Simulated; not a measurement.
Consider the substitution at a C–O bond: `[CH3][AlH][O]C[SiH3]` + `C#CO` → `C#COC[SiH3]` + `[CH3][AlH][OH]`.

Computed with an electronic-structure code on PBE0-D4/def2-TZVP structures; ΔE is electronic, products minus reactants. CCSD(T)/CBS adds triple-zeta CCSD(T) − MP2 to the extrapolated MP2 energy (def2 sets, frozen cores). This one scheme is used for every species. DFT in def2-TZVPP. B3LYP here is the variant with VWN-RPA as its local correlation; programs differ in this. One conformer a species, not always the lowest.

```
          level  ΔE (kJ/mol)  difference from CCSD(T)/CBS
       B3LYP-D4        -12.8                          3.2
        ωB97M-V        -12.9                          3.1
         r2SCAN        -14.6                          1.4
           PBE0        -11.2                          4.8
          B3LYP        -12.6                          3.4
  HF/def2-TZVPP        -11.4                          4.6
 MP2/def2-TZVPP        -18.2                         -2.2
CCSD/def2-TZVPP        -13.9                          2.1
   HF/CBS(def2)        -11.4                          4.6
 CCSD/CBS(def2)        -14.7                          1.3
    CCSD(T)/CBS        -16.0                            0
```

Largest T1 diagnostic among the species: 0.013.

In def2-TZVPP, CCSD(T) changes the Hartree–Fock value by −3.7 kJ/mol (the triples alone add −1.3 kJ/mol) and MP2 changes it by −6.8 kJ/mol.

CCSD(T)/CBS has its own doubt, a few kJ/mol and more with outer-core shells, so smaller differences from it don't rank the levels.

Wall times of runs on species here (5 to 14 atoms): PBE0-D4/def2-TZVPP single point (4 runs), 0.45 to 4.5 s each; B97M-V/def2-TZVPP single point (3 runs), 1.4 to 10 s each; PBE0-D4/def2-TZVP relaxation (4 runs), 3.5 to 57 s each; PBE0-D4/def2-TZVP vibrational analysis (3 runs), 10 s to 2.4 min each. They ran on 2 to 4 threads of Arm Neoverse V1 or Arm Neoverse V2 (where recorded). Some hosts were shared, and the program was a development build.
